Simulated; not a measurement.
Effect of the nuclear size on neutral darmstadtium, [Rn] 5f14 6d9 7s1. Calculated with a radial shooting solver on a logarithmic mesh with Libxc functionals: Dirac Kohn-Sham, LDA (Slater exchange, Perdew-Wang correlation), spin-unpolarised, spherical densities, finite nucleus; open shells fill j = l - 1/2 first; Fermi nuclear charge, rms radius 6.05 fm. The rms radius is varied about that value; shifts are against it.

| rms radius (fm) | total energy shift (eV) | density at nucleus (e/bohr^3) | 1s1/2 shift (meV) | 2s1/2 shift (meV) | 6s1/2 shift (meV) | 6p1/2 shift (meV) | 7s1/2 shift (meV) | 6d5/2 shift (meV) | 7p1/2 (empty) shift (meV) |
|---|---|---|---|---|---|---|---|---|---|
| 5.3986 | -447 | 3.212e+07 | -161000 | -33400 | -161 | -21.4 | -16.5 | 3.03 | -0.535 |
| 5.8404 | -145 | 2.996e+07 | -52400 | -10900 | -52.4 | -6.99 | -5.38 | 0.985 | -0.175 |
| 6.0522 | 0 | 2.903e+07 | 0.000 | 0.000 | 0.000 | 0.000 | 0.000 | 0.000 | 0.000 |
| 6.5061 | 314 | 2.723e+07 | 113000 | 23500 | 113 | 15.1 | 11.6 | -2.13 | 0.380 |
| 7.4079 | 945 | 2.427e+07 | 340000 | 70500 | 339 | 45.7 | 34.8 | -6.41 | 1.15 |

Slopes of the eigenvalues against <r^2> in GHz/fm^2, as finite differences over the two radii next to the reference (eigenvalue slopes, not the field-shift constants of lines): 1s1/2 4860000, 2s1/2 1010000, 6s1/2 4860, 6p1/2 650, 7s1/2 499, 6d5/2 -91.5, 7p1/2 (empty) 16.3.

Cost: 5 timed runs behind this needed 0.18 to 0.21 s of wall time each (median 0.19 s), on one thread (processor not recorded).
